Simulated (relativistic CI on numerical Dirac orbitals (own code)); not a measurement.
# Sensitivity of the levels of Fl⁷⁸⁺ to α and to the nuclear radius

These numbers are calculated, not measured: Dirac-Coulomb-Breit CI, orbitals from a KLI potential per configuration, derivatives by finite differences, unscaled Slater integrals, QED left out (own radial code, finite nucleus).

Configurations in the expansion (outside the closed core [Ar] 3d10): 4s2.4p6, 4s2.4p5.4d, 4s2.4p4.4d2, 4s2.4p5.4f, 4s.4p6.4d, 4s2.4p4.4f2, 4s.4p6.4f, 4s2.4p4.4d.4f. Levels of other configurations are missing.

With x = (α/α₀)² − 1 an excitation energy changes as ω = ω₀ + qx; K = 2q/ω₀ is the relative enhancement. Terms are leading LS components, so labels can repeat. The field-shift factor is F = δν/δ⟨r²⟩ for the transition from the lowest level.

Lowest level 4s2.4p6 1S_0.

```csv
Level,ω₀ (cm⁻¹),q (cm⁻¹),K,F (GHz/fm²)
4s2.4p5.4d 3P°_0,2476883,234700,0.19,612
4s2.4p5.4d 3P°_1,2569704,247500,0.193,625
4s2.4p5.4d 3F°_3,2586380,233700,0.181,606
4s2.4p5.4d 3D°_2,2607583,237100,0.182,619
4s2.4p5.4d 3F°_4,3985948,1.767e+06,0.886,1100
4s2.4p5.4d 1D°_2,4019695,1.77e+06,0.881,1120
4s2.4p5.4d 3D°_3,4095589,1.77e+06,0.865,1130
4s2.4p5.4d 1P°_1,4358234,1.798e+06,0.825,1090
4s2.4p4.4d2 5D_0,4992312,494200,0.198,1190
4s2.4p4.4d2 5D_1,5068634,507400,0.2,1180
4s2.4p4.4d2 3F_3,5079619,493800,0.194,1200
4s2.4p4.4d2 3F_2,5105277,512300,0.201,1170
4s2.4p4.4d2 3G_4,5121126,492700,0.192,1210
4s2.4p4.4d2 3F_2,5190432,507500,0.196,1210
4s2.4p4.4d2 3F_2,5280687,511700,0.194,1210
4s2.4p4.4d2 3P_0,5403032,521500,0.193,1230
4s2.4p4.4d2 5F_4,6461409,2.019e+06,0.625,1700
4s2.4p4.4d2 5G_5,6498521,2.02e+06,0.622,1710
4s2.4p4.4d2 3P_2,6501300,2.026e+06,0.623,1690
4s2.4p4.4d2 3F_3,6512313,2.03e+06,0.623,1690
4s2.4p4.4d2 5P_3,6541938,2.029e+06,0.62,1690
4s2.4p4.4d2 5D_4,6547516,2.024e+06,0.618,1710
4s2.4p4.4d2 3G_5,6569073,2.024e+06,0.616,1710
```

At this charge energies of transitions that change n are usually good to better than 1 %, and those within a shell (Δn = 0) to a few per cent.
